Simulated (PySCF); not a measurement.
A TDDFT job was run through a driver script with this input:

```
{"job": {"kind": "uv", "xc": "wB97X-D", "basis": "def2-SVPD", "nstates": 8, "ntriplets": 3}, "charge": 0, "multiplicity": 1}
F     -0.581937    -0.607784    -1.074653
C     -0.114565     0.005105    -0.004643
F     -0.600989    -0.582544     1.070966
F     -0.517019     1.260714    -0.022965
Br     1.823131    -0.072639     0.014110
```

Computed, not measured: TDDFT wB97X-D/def2-SVPD, vertical, gas phase, core orbitals frozen in the response in PySCF 2.14.0, density-fitted response routines. Job line and output are in the format of a driver script around the code.

Q: Give the output.

A: 
```
coarse grid: 28416 points
cycle   1  E = -2911.0002345778  dE = -1.531e-01  |g| = 9.981e-01  |ddm| = 2.603e+00
cycle   2  E = -2910.9424941762  dE =  5.774e-02  |g| = 1.245e+00  |ddm| = 1.783e+00
cycle   3  E = -2911.2029161603  dE = -2.604e-01  |g| = 4.834e-02  |ddm| = 9.690e-01
cycle   4  E = -2911.2032803273  dE = -3.642e-04  |g| = 2.020e-02  |ddm| = 8.416e-02
cycle   5  E = -2911.2033565747  dE = -7.625e-05  |g| = 4.942e-03  |ddm| = 2.709e-02
cycle   6  E = -2911.2033640170  dE = -7.442e-06  |g| = 1.701e-03  |ddm| = 9.699e-03
final grid: 59096 points
cycle   7  E = -2911.2031127434  dE = -6.514e-07  |g| = 9.952e-04  |ddm| = 3.458e-03
cycle   8  E = -2911.2031128242  dE = -8.077e-08  |g| = 8.794e-04  |ddm| = 1.828e-03
cycle   9  E = -2911.2031129544  dE = -1.302e-07  |g| = 9.255e-05  |ddm| = 8.708e-04
cycle  10  E = -2911.2031129584  dE = -4.037e-09  |g| = 6.242e-05  |ddm| = 2.364e-04
cycle  11  E = -2911.2031129595  dE = -1.052e-09  |g| = 7.217e-06  |ddm| = 1.190e-04
cycle  12  E = -2911.2031129595  dE = -1.091e-11  |g| = 1.759e-06  |ddm| = 9.562e-06
converged SCF energy = -2911.2031129595

Static polarisability (au): isotropic 38.120, principal 34.210 34.211 45.938

Singlet excitations
state   eV       nm        f      main configurations
  1   6.2859    197.2   0.00000   H->L 0.97
  2   6.2862    197.2   0.00000   H-1->L 0.97
  3   8.9896    137.9   0.13756   H->L+1 0.47, H-1->L+1 0.45
  4   8.9899    137.9   0.13746   H-1->L+1 0.47, H->L+1 0.45
  5   9.5166    130.3   0.23594   H-2->L 0.76
  6   9.9401    124.7   0.00009   H->L+4 0.33, H-1->L+3 0.33, H-1->L+4 0.12
  7   9.9405    124.7   0.00009   H-1->L+4 0.33, H->L+3 0.33, H->L+4 0.12
  8  10.0465    123.4   0.00000   H-1->L+3 0.34, H->L+4 0.34, H-1->L+4 0.10

Triplet excitations (Tamm-Dancoff, eV): 5.5344 5.5346 7.5261
```

Geometry: GFN2-xTB; no solvent, vibrations or thermal averaging. The wB97X-D/def2-SVPD calculation is non-relativistic and has no spin–orbit coupling, an omission that weighs most on bromine.

The SCF starts on a coarse grid; the energy jumps when the final grid takes over, and dE counts afresh there. H and L stand for HOMO and LUMO.

Note: wB97X-D ran without an empirical dispersion term, which enters the total energy and its gradient alone.

Run time: the TDDFT wB97X-D/def2-SVPD run behind this (5 atoms in its input) took 20 s on one thread (processor not recorded).
